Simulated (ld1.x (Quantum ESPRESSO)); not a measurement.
**Building the ultrasoft potential for holmium (Ho) (PBE, scalar-relativistic).**

Ho, ultrasoft, made with ld1.x (Quantum ESPRESSO) 7.5 (PBE, scalar-relativistic). Core [Kr] 4d10, reference 4f11 5s2 5p6 5d1 6s1 6p0. Waves: 5s (bound): rcut 1.95, rcutus 2.45 bohr; 6s (bound): rcut 1.95, rcutus 2.45 bohr; 5p (bound): rcut 2.05, rcutus 2.70 bohr; 6p (bound, empty): rcut 2.05, rcutus 2.70 bohr; 5d (bound): rcut 2.25, rcutus 3.05 bohr; 5d channel at 5.05 Ry: rcut 2.25, rcutus 3.05 bohr; 4f (bound): rcut 0.65, rcutus 0.90 bohr; 4f channel at 2.9 Ry: rcut 0.65, rcutus 0.90 bohr. Local part: all-electron potential smoothed inside 0.90 bohr (lloc = -2). Core correction: none. Augmentation charge: PSQ, radius 0.55 bohr.

All-electron outer shells of the reference configuration (PBE, scalar-relativistic, ld1.x):

```
shell  level (eV)  outermost node (bohr)  outermost maximum (bohr)
   4p     -302.45                   0.27                      0.51
   4d     -158.59                   0.25                      0.52
   5s      -49.72                   0.61                      1.14
   5p      -25.27                   0.66                      1.29
   6s       -3.66                   1.55                      3.47
   4f       -2.56                      –                      0.53
   6p       -1.17                   1.91                      4.99
   5d       -0.84                   0.75                      2.19
```

Task: Does this generation succeed?

Result: No. ld1.x (Quantum ESPRESSO) 7.5 stopped with "find_q: too many iterations": no Bessel wave vectors were found that match the logarithmic derivative at the chosen radius.

Cost: the calculation behind this lasted 0.19 s of wall time on one thread (processor not recorded).
